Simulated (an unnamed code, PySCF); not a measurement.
This PySCF input computes a CAM-B3LYP/def2-TZVPD energy:

```python
from pyscf import gto, scf, dft

mol = gto.M(
    atom='''
    S     0.00303761   -0.00614235    0.36569188
    O     0.01672100    1.24449272   -0.34505602
    O    -0.02279623   -1.23220801   -0.38632774
    ''',
    basis='def2-tzvpd',
    charge=0,
    spin=0,
    verbose=4,
)

mf = dft.RKS(mol, xc='camb3lyp').density_fit(auxbasis='def2-universal-jkfit')
mf.grids.level = 3
mf.conv_tol = 1e-9
mf.max_cycle = 100
mf.max_memory = 1500
mf.kernel()
if not mf.converged:
    mf = mf.newton()
    mf.kernel(mf.make_rdm1())
mf.analyze()
```

Problem. Write the same calculation for the unnamed code and say what it gives.

Solution. 
Unnamed-code input:
```yaml
crystal:
  periodic: [false, false, false]
  atoms:
    - {symbol: S, position_ang: [0.00303761, -0.00614235, 0.36569188]}
    - {symbol: O, position_ang: [0.01672100, 1.24449272, -0.34505602]}
    - {symbol: O, position_ang: [-0.02279623, -1.23220801, -0.38632774]}
basis:
  gaussian:
    orbitals: def2-TZVPD
hamiltonian:
  xc: {name: CAM-B3LYP}
output: {forces: true}
```
It gives -548.67571 Eh, and PySCF -548.67570 Eh, a difference of 0.01 mEh, from the treatment of integrals and grids.
